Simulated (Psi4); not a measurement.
Psi4 was given this input:
```
memory 2 GB

molecule {
0 2
  C    -1.24102663    0.21832096    0.05808953
  C     0.04187806   -0.52789987    0.05079988
  N     1.22703780    0.19702767   -0.12900707
  H    -2.03841948   -0.41392474    0.44464473
  H    -1.16376074    1.10673607    0.68627095
  H    -1.54178267    0.55252764   -0.94477418
  H     0.06280098   -1.52863019   -0.34799316
  H     1.22149345    1.09300043    0.34134908
  H     2.06529520   -0.33142950    0.07021572
}

set basis 6-31g*
set reference uhf
set freeze_core true
set mp2_type conv
set scf_type pk
set puream true
set d_convergence 1e-8

energy('mp2')
print_variables()
```

Q: What does this run give for the number of basis functions, SCF-reference <S^2>, nuclear repulsion energy, MP2 correlation energy?

A: 
```yaml
number_of_basis_functions: 54
SCF-reference <S^2>: 0.761
nuclear_repulsion_energy: 76.5132 Eh
MP2 correlation energy: -0.4005 Eh
```

These values belong to the state on which the SCF converged, which isn't shown to be the lowest.
